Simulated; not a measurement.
Reactions of C$_{2}$HF$_{3}$O (`FC1OC1(F)F`).

Gas-phase electronic energies from the program, PBE0-D4/def2-TZVP geometries. CBS: MP2 limit from def2 TZ/QZ plus the TZ coupled-cluster correction, frozen cores. This one scheme is used for every species, atoms too. Functionals use def2-TZVPP. No spin–orbit coupling; open shells (•) take unrestricted orbitals. Spin–orbit coupling would lower the free atoms: a little for C, F, O. Each species was taken in one conformer, which may not be the lowest.

```csv
reaction,CCSD/CBS(def2) (kcal/mol),B2PLYP (kcal/mol)
`FC1OC1(F)F` + H₂ → `F[C@@H]1O[C@H]1F` + H–F,-20.5,-18.1
`FC1OC1(F)F` + `[AlH3]` → `FC1(F)O[CH]1[AlH2]` + H–F,-18.8,-16.1
`FC1OC1(F)F` + H₂ → `FC1(F)CO1` + H–F,-23.6,-20.8
`FC1OC1(F)F` + `CF` → `FC[C@@]1(F)O[C@H]1F` + H–F,-10.3,-7.4
`FC1OC1(F)F` → 2 C• + 3 F• + H• + O•,670.8,681.8
```

(1) Give the CCSD(T)/CBS values in the same order. (An estimate is asked.)

Largest T1 diagnostic: 0.013, for `F[C@@H]1O[C@H]1F`.

Answers

(1) The calculation gave: -19.8, -19.4, -22.7, -10.7, 689.0 kcal/mol.

Wall-clock times of runs on species here (2 to 10 atoms): PBE0-D4/def2-TZVPP single point (9 runs), 0.05 to 8.1 s each; PBE0-D4/def2-TZVP vibrational analysis (8 runs), 0.15 s to 6.1 min each. They ran on 2 to 4 threads of Intel Xeon Platinum 8488C or Intel Xeon at 2.5 GHz (where recorded). Some hosts were shared, and the program was a development build.
